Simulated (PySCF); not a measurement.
The PySCF input:
```python
from pyscf import gto, scf, dft, solvent

mol = gto.Mole()
mol.atom = '''
    B     0.20544647    0.40075976    0.18387535
    C    -0.63979262   -0.44908005   -0.82976171
    C    -0.84183554   -1.75547161   -0.72124392
    H    -1.08750887    0.06780248   -1.67292368
    H    -1.42810333   -2.32149225   -1.42991627
    H    -0.41713718   -2.30955832    0.09933080
    O     0.78973301   -0.21734509    1.24427735
    H     1.28924768    0.35885703    1.82145901
    N     0.34293383    1.78579513   -0.02371383
    H     0.86562909    2.39968142    0.57803518
    H    -0.07799153    2.26641576   -0.79754988
'''
mol.basis = '6-31g'
mol.verbose = 4
mol.build()

mf = dft.RKS(mol)
mf.xc = 'pbe0'
mf = mf.PCM()
mf.with_solvent.method = 'IEF-PCM'
mf.with_solvent.eps = 1.8819
mf.kernel()
```

Question: What does this run give for the dipole moment, total energy, HOMO energy, Mulliken (on the basis functions themselves) charges in atom order, nuclear repulsion energy, number of basis functions?

Answer: 
The dipole moment is 3.21 D, the total energy is -234.386078 Ha and the HOMO energy is -7.11 eV. The Mulliken (on the basis functions themselves) charges in atom order comes out as B1 0.66, C2 -0.28, C3 -0.36, H4 0.14, H5 0.15, H6 0.18, O7 -0.65, H8 0.39, N9 -0.88, H10 0.32, H11 0.34 and the nuclear repulsion energy comes out as 155.5091 Eh. The number of basis functions is 57.
